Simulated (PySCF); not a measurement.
PySCF job for BCl, SMILES [B]Cl (connectivity only; charge and spin as stated), charge +1, multiplicity 2, CAM-B3LYP/def2-TZVPD. Geometry: B3LYP-D3(BJ)/def2-TZVPD.

```python
import numpy as np
from pyscf import gto, scf, dft, lo
from pyscf.data import radii
from pyscf.prop.polarizability import uks as pol

mol = gto.M(
    atom='''
    B     0.00000000    0.00000000   -1.23657465
    Cl    0.00000000    0.00000000    0.36369843
    ''',
    basis='def2-TZVPD',
    charge=1,
    spin=1,
    max_memory=1600,
    verbose=4,
)
mf = dft.UKS(mol, xc='cam-b3lyp').density_fit(auxbasis='def2-universal-jkfit')
mf.grids.level = 3
mf.conv_tol = 1e-10
mf.max_cycle = 100
mf.kernel()
fine, coarse = mf.grids, dft.Grids(mol).set(level=1).build(with_non0tab=True)
for _ in range(3):  # follow internal instabilities
    mf.grids = coarse
    mo, _, stable, _ = mf.stability(return_status=True, nroots=4)
    mf.grids = fine
    if stable:
        break
    mf.kernel(mf.make_rdm1(mo, mf.mo_occ))
mf.analyze()

# [left out here: the lines that compute and print the populations, bond orders and multipoles]
```

Log of the run:

```
PySCF version 2.14.0

[INPUT] verbose = 4
[INPUT] num. atoms = 2
[INPUT] num. electrons = 21
[INPUT] charge = 1
[INPUT] spin (= nelec alpha-beta = 2S) = 1
[INPUT] symmetry False subgroup None
[INPUT] Mole.unit = angstrom
[INPUT] Symbol           X                Y                Z      unit          X                Y                Z       unit  Magmom
[INPUT]  1 B      0.000000000000   0.000000000000  -1.236574650000 AA    0.000000000000   0.000000000000  -2.336787421080 Bohr   0.0
[INPUT]  2 Cl     0.000000000000   0.000000000000   0.363698430000 AA    0.000000000000   0.000000000000   0.687290424634 Bohr   0.0

nuclear repulsion = 28.1077420412521
number of shells = 29
number of NR pGTOs = 124
number of NR cGTOs = 83
basis = def2-TZVPD
ecp = {}


[settings echo left out]
init E= -485.210017481794
  alpha nocc = 11  HOMO = -0.254942999055523  LUMO = -0.0433313247177194
  beta  nocc = 10  HOMO = -0.452319646075063  LUMO = -0.254942999055533

WARN: HOMO -0.254942999055523 >= LUMO -0.254942999055533

cycle= 1 E= -484.566730494023  delta_E= 0.643  |g|= 0.258  |ddm|= 0.851
  alpha nocc = 11  HOMO = -0.767461018976581  LUMO = -0.373095950945456
  beta  nocc = 10  HOMO = -0.760705095458982  LUMO = -0.512733139553429
  HOMO = -0.760705095459  LUMO = -0.512733139553  gap/eV = 6.74766
cycle= 2 E= -484.589180053122  delta_E= -0.0224  |g|= 0.276  |ddm|= 0.48
  alpha nocc = 11  HOMO = -0.702510205879502  LUMO = -0.31307403245513
  beta  nocc = 10  HOMO = -0.766783043271729  LUMO = -0.430341764698753
  HOMO = -0.70251020588  LUMO = -0.430341764699  gap/eV = 7.40608
cycle= 3 E= -484.633072467138  delta_E= -0.0439  |g|= 0.0594  |ddm|= 0.224
  alpha nocc = 11  HOMO = -0.694809727922546  LUMO = -0.294929802644502
  beta  nocc = 10  HOMO = -0.743302155923793  LUMO = -0.409538764414954
  HOMO = -0.694809727923  LUMO = -0.409538764415  gap/eV = 7.76262
cycle= 4 E= -484.634761723316  delta_E= -0.00169  |g|= 0.0141  |ddm|= 0.0634
  alpha nocc = 11  HOMO = -0.69462289362696  LUMO = -0.290382477079187
  beta  nocc = 10  HOMO = -0.743208762728074  LUMO = -0.401194480304969
  HOMO = -0.694622893627  LUMO = -0.401194480305  gap/eV = 7.98459
cycle= 5 E= -484.635054031512  delta_E= -0.000292  |g|= 0.00421  |ddm|= 0.0255
  alpha nocc = 11  HOMO = -0.695770175629271  LUMO = -0.290214645925004
  beta  nocc = 10  HOMO = -0.743144217205919  LUMO = -0.400363761789375
  HOMO = -0.695770175629  LUMO = -0.400363761789  gap/eV = 8.03842
cycle= 6 E= -484.635099441054  delta_E= -4.54e-05  |g|= 0.00148  |ddm|= 0.0103
  alpha nocc = 11  HOMO = -0.69593078082336  LUMO = -0.290227493744154
  beta  nocc = 10  HOMO = -0.743580934359133  LUMO = -0.400434212440356
  HOMO = -0.695930780823  LUMO = -0.40043421244  gap/eV = 8.04087
cycle= 7 E= -484.635106288217  delta_E= -6.85e-06  |g|= 0.000575  |ddm|= 0.00402
  alpha nocc = 11  HOMO = -0.695901091739039  LUMO = -0.290040682779463
  beta  nocc = 10  HOMO = -0.743509986072613  LUMO = -0.400323666818281
  HOMO = -0.695901091739  LUMO = -0.400323666818  gap/eV = 8.04307
cycle= 8 E= -484.635107364642  delta_E= -1.08e-06  |g|= 0.000232  |ddm|= 0.00155
  alpha nocc = 11  HOMO = -0.695882971301348  LUMO = -0.29000380517531
  beta  nocc = 10  HOMO = -0.743591541642076  LUMO = -0.400294888571999
  HOMO = -0.695882971301  LUMO = -0.400294888572  gap/eV = 8.04336
cycle= 9 E= -484.63510752328  delta_E= -1.59e-07  |g|= 6.3e-05  |ddm|= 0.000612
  alpha nocc = 11  HOMO = -0.695880402618389  LUMO = -0.289993889164793
  beta  nocc = 10  HOMO = -0.743598998172623  LUMO = -0.400285942609276
  HOMO = -0.695880402618  LUMO = -0.400285942609  gap/eV = 8.04353
cycle= 10 E= -484.635107536919  delta_E= -1.36e-08  |g|= 1.08e-05  |ddm|= 0.000211
  alpha nocc = 11  HOMO = -0.695883581923638  LUMO = -0.289995523563619
  beta  nocc = 10  HOMO = -0.743602819689333  LUMO = -0.400287830742549
  HOMO = -0.695883581924  LUMO = -0.400287830743  gap/eV = 8.04357
cycle= 11 E= -484.635107537154  delta_E= -2.35e-10  |g|= 3.07e-06  |ddm|= 3.05e-05
  alpha nocc = 11  HOMO = -0.695884670295833  LUMO = -0.289996331861534
  beta  nocc = 10  HOMO = -0.743602915779963  LUMO = -0.400288601813671
  HOMO = -0.695884670296  LUMO = -0.400288601814  gap/eV = 8.04358
cycle= 12 E= -484.635107537161  delta_E= -7.39e-12  |g|= 7.92e-07  |ddm|= 4.34e-06
  alpha nocc = 11  HOMO = -0.695884182786571  LUMO = -0.289996006499701
  beta  nocc = 10  HOMO = -0.743602955404695  LUMO = -0.400288168966899
  HOMO = -0.695884182787  LUMO = -0.400288168967  gap/eV = 8.04358
Extra cycle  E= -484.635107537162  delta_E= -4.55e-13  |g|= 8.1e-07  |ddm|= 1.25e-06
converged SCF energy = -484.635107537162  <S^2> = 0.75481486  2S+1 = 2.0048091
tot grids = 11496
uhf_internal: lowest eigs of H = [0.31493158 0.31498455 0.36014506 0.39259754]
<class 'pyscf.df.df_jk.DFUKS'> wavefunction is stable in the internal stability analysis
**** SCF Summaries ****
Total Energy =                        -484.635107537161502
Nuclear Repulsion Energy =              28.107742041252109
[...]
MO #80  energy= 10.5671991283656   | 10.5663742930075   occ= 0 | 0
MO #81  energy= 10.9420291199433   | 10.9453776772298   occ= 0 | 0
MO #82  energy= 13.4493599913746   | 13.4761742755588   occ= 0 | 0
MO #83  energy= 25.2079124609803   | 25.2086927668578   occ= 0 | 0

To work with the spin densities directly, `use mulliken_meta_spin()` only printing them here.

 ** Mulliken spin pop alpha/beta on meta-lowdin orthogonal AOs **
 ** Mulliken Spin Density (per AO)  **
spin_pop of  0 B 1s        0.00018
spin_pop of  0 B 2s        0.54899
spin_pop of  0 B 3s        0.00124
spin_pop of  0 B 4s        0.00000
spin_pop of  0 B 5s        0.00011
spin_pop of  0 B 6s        0.00001
spin_pop of  0 B 2px       0.03260
spin_pop of  0 B 2py       0.03260
spin_pop of  0 B 2pz       0.39233
spin_pop of  0 B 3px       0.00078
spin_pop of  0 B 3py       0.00078
spin_pop of  0 B 3pz       0.00783
spin_pop of  0 B 4px       0.00005
spin_pop of  0 B 4py       0.00005
spin_pop of  0 B 4pz       0.00025
spin_pop of  0 B 3dxy      0.00000
spin_pop of  0 B 3dyz     -0.00037
spin_pop of  0 B 3dz^2     0.00071
spin_pop of  0 B 3dxz     -0.00037
spin_pop of  0 B 3dx2-y2   -0.00000
spin_pop of  0 B 4dxy      0.00000
spin_pop of  0 B 4dyz     -0.00006
spin_pop of  0 B 4dz^2     0.00011
spin_pop of  0 B 4dxz     -0.00006
spin_pop of  0 B 4dx2-y2    0.00000
spin_pop of  0 B 5dxy      0.00000
spin_pop of  0 B 5dyz     -0.00003
spin_pop of  0 B 5dz^2     0.00016
spin_pop of  0 B 5dxz     -0.00003
spin_pop of  0 B 5dx2-y2    0.00000
spin_pop of  0 B 4f-3     -0.00000
spin_pop of  0 B 4f-2     -0.00000
spin_pop of  0 B 4f-1      0.00011
spin_pop of  0 B 4f+0      0.00027
spin_pop of  0 B 4f+1      0.00011
spin_pop of  0 B 4f+2     -0.00000
spin_pop of  0 B 4f+3     -0.00000
spin_pop of  1 Cl 1s       -0.00000
spin_pop of  1 Cl 2s        0.00000
spin_pop of  1 Cl 3s       -0.00338
spin_pop of  1 Cl 4s        0.00084
spin_pop of  1 Cl 5s        0.00001
spin_pop of  1 Cl 6s        0.00002
spin_pop of  1 Cl 2px      -0.00000
spin_pop of  1 Cl 2py      -0.00000
spin_pop of  1 Cl 2pz       0.00001
spin_pop of  1 Cl 3px      -0.03387
spin_pop of  1 Cl 3py      -0.03387
spin_pop of  1 Cl 3pz       0.04773
spin_pop of  1 Cl 4px       0.00041
spin_pop of  1 Cl 4py       0.00041
spin_pop of  1 Cl 4pz       0.00045
spin_pop of  1 Cl 5px       0.00000
spin_pop of  1 Cl 5py       0.00000
spin_pop of  1 Cl 5pz       0.00017
spin_pop of  1 Cl 6px       0.00000
spin_pop of  1 Cl 6py       0.00000
spin_pop of  1 Cl 6pz       0.00024
spin_pop of  1 Cl 7px       0.00000
spin_pop of  1 Cl 7py       0.00000
spin_pop of  1 Cl 7pz       0.00017
spin_pop of  1 Cl 3dxy     -0.00000
spin_pop of  1 Cl 3dyz      0.00031
spin_pop of  1 Cl 3dz^2     0.00096
spin_pop of  1 Cl 3dxz      0.00031
spin_pop of  1 Cl 3dx2-y2    0.00000
spin_pop of  1 Cl 4dxy      0.00000
spin_pop of  1 Cl 4dyz     -0.00001
spin_pop of  1 Cl 4dz^2     0.00017
spin_pop of  1 Cl 4dxz     -0.00001
spin_pop of  1 Cl 4dx2-y2    0.00000
spin_pop of  1 Cl 5dxy      0.00000
spin_pop of  1 Cl 5dyz      0.00003
spin_pop of  1 Cl 5dz^2     0.00008
spin_pop of  1 Cl 5dxz      0.00003
spin_pop of  1 Cl 5dx2-y2   -0.00000
spin_pop of  1 Cl 4f-3     -0.00000
spin_pop of  1 Cl 4f-2     -0.00000
spin_pop of  1 Cl 4f-1      0.00004
spin_pop of  1 Cl 4f+0      0.00033
spin_pop of  1 Cl 4f+1      0.00004
spin_pop of  1 Cl 4f+2      0.00000
spin_pop of  1 Cl 4f+3     -0.00000
 ** Mulliken Spin Density (per atom)  **
spin density of  0 B =      1.01836
spin density of  1 Cl =     -0.01836
 ** Mulliken pop alpha/beta on meta-lowdin orthogonal AOs **
 ** Mulliken pop       alpha | beta **
pop of  0 B 1s        0.99993 | 0.99975
pop of  0 B 2s        0.80700 | 0.25802
pop of  0 B 3s        0.00582 | 0.00458
pop of  0 B 4s        0.00003 | 0.00003
pop of  0 B 5s        0.00041 | 0.00029
pop of  0 B 6s        0.00008 | 0.00007
pop of  0 B 2px       0.16681 | 0.13420
pop of  0 B 2py       0.16681 | 0.13420
pop of  0 B 2pz       0.55073 | 0.15840
pop of  0 B 3px       0.00480 | 0.00402
pop of  0 B 3py       0.00480 | 0.00402
pop of  0 B 3pz       0.01325 | 0.00542
pop of  0 B 4px       0.00026 | 0.00021
pop of  0 B 4py       0.00026 | 0.00021
pop of  0 B 4pz       0.00096 | 0.00071
pop of  0 B 3dxy      0.00000 | 0.00000
pop of  0 B 3dyz      0.00225 | 0.00261
pop of  0 B 3dz^2     0.00410 | 0.00339
pop of  0 B 3dxz      0.00225 | 0.00261
pop of  0 B 3dx2-y2    0.00000 | 0.00000
pop of  0 B 4dxy      0.00000 | 0.00000
pop of  0 B 4dyz      0.00008 | 0.00015
pop of  0 B 4dz^2     0.00014 | 0.00003
pop of  0 B 4dxz      0.00008 | 0.00015
pop of  0 B 4dx2-y2    0.00000 | 0.00000
pop of  0 B 5dxy      0.00000 | 0.00000
pop of  0 B 5dyz      0.00061 | 0.00064
pop of  0 B 5dz^2     0.00066 | 0.00050
pop of  0 B 5dxz      0.00061 | 0.00064
pop of  0 B 5dx2-y2    0.00000 | 0.00000
pop of  0 B 4f-3      0.00000 | 0.00000
pop of  0 B 4f-2      0.00000 | 0.00000
pop of  0 B 4f-1      0.00045 | 0.00034
pop of  0 B 4f+0      0.00103 | 0.00076
pop of  0 B 4f+1      0.00045 | 0.00034
pop of  0 B 4f+2      0.00000 | 0.00000
pop of  0 B 4f+3      0.00000 | 0.00000
pop of  1 Cl 1s        0.99999 | 0.99999
pop of  1 Cl 2s        0.99984 | 0.99984
pop of  1 Cl 3s        0.87371 | 0.87709
pop of  1 Cl 4s        0.00329 | 0.00245
pop of  1 Cl 5s        0.00015 | 0.00014
pop of  1 Cl 6s        0.00004 | 0.00002
pop of  1 Cl 2px       0.99996 | 0.99996
pop of  1 Cl 2py       0.99996 | 0.99996
pop of  1 Cl 2pz       0.99995 | 0.99995
pop of  1 Cl 3px       0.81582 | 0.84969
pop of  1 Cl 3py       0.81582 | 0.84969
pop of  1 Cl 3pz       0.71979 | 0.67206
pop of  1 Cl 4px       0.00440 | 0.00398
pop of  1 Cl 4py       0.00440 | 0.00398
pop of  1 Cl 4pz       0.00551 | 0.00507
pop of  1 Cl 5px       0.00011 | 0.00010
pop of  1 Cl 5py       0.00011 | 0.00010
pop of  1 Cl 5pz       0.00029 | 0.00012
pop of  1 Cl 6px       0.00006 | 0.00006
pop of  1 Cl 6py       0.00006 | 0.00006
pop of  1 Cl 6pz       0.00029 | 0.00006
pop of  1 Cl 7px       0.00000 | 0.00000
pop of  1 Cl 7py       0.00000 | 0.00000
pop of  1 Cl 7pz       0.00026 | 0.00008
pop of  1 Cl 3dxy      0.00000 | 0.00000
pop of  1 Cl 3dyz      0.00397 | 0.00366
pop of  1 Cl 3dz^2     0.01094 | 0.00997
pop of  1 Cl 3dxz      0.00397 | 0.00366
pop of  1 Cl 3dx2-y2    0.00000 | 0.00000
pop of  1 Cl 4dxy      0.00000 | 0.00000
pop of  1 Cl 4dyz      0.00000 | 0.00001
pop of  1 Cl 4dz^2     0.00052 | 0.00034
pop of  1 Cl 4dxz      0.00000 | 0.00001
pop of  1 Cl 4dx2-y2    0.00000 | 0.00000
pop of  1 Cl 5dxy      0.00000 | 0.00000
pop of  1 Cl 5dyz      0.00012 | 0.00009
pop of  1 Cl 5dz^2     0.00030 | 0.00022
pop of  1 Cl 5dxz      0.00012 | 0.00009
pop of  1 Cl 5dx2-y2    0.00000 | 0.00000
pop of  1 Cl 4f-3      0.00000 | 0.00000
pop of  1 Cl 4f-2      0.00000 | 0.00000
pop of  1 Cl 4f-1      0.00032 | 0.00027
pop of  1 Cl 4f+0      0.00097 | 0.00064
pop of  1 Cl 4f+1      0.00032 | 0.00027
pop of  1 Cl 4f+2      0.00000 | 0.00000
pop of  1 Cl 4f+3      0.00000 | 0.00000
In total            11.00000 | 10.00000
 [note: PySCF takes these on meta-Lowdin orbitals]
 ** Mulliken atomic charges   ( Nelec_alpha | Nelec_beta ) **
charge of  0B =      0.54905  (     2.73466      1.71630 )
charge of  1Cl =      0.45095  (     8.26534      8.28370 )

WARN: System has nonzero charge 1; the dipole moment is origin-dependent.
Location of origin: [0. 0. 0.]

Dipole moment(X, Y, Z, Debye):  0.00000, -0.00000, -2.87077
Mulliken charges [0.6853 0.3147] spin [9.992e-01 8.000e-04]
lowdin charges [-0.013  1.013] spin [0.8919 0.1081]
meta_lowdin charges [0.549 0.451] spin [ 1.0184 -0.0184]
bond order B1-Cl2: Mayer 1.888, Wiberg (Lowdin) 3.196
dipole / D [ 0.     -0.     -2.8708] traceless quadrupole (Buckingham) / D A [[-3.2815  0.     -0.    ]
 [ 0.     -3.2815  0.    ]
 [-0.      0.      6.5629]]
ESP charges [0.6021 0.3979]
Isotropic polarizability 20.1206250816
Polarizability anisotropy 7.47573881797
```

The calculation finished and met its thresholds.

Cost: very roughly 15 core-seconds.
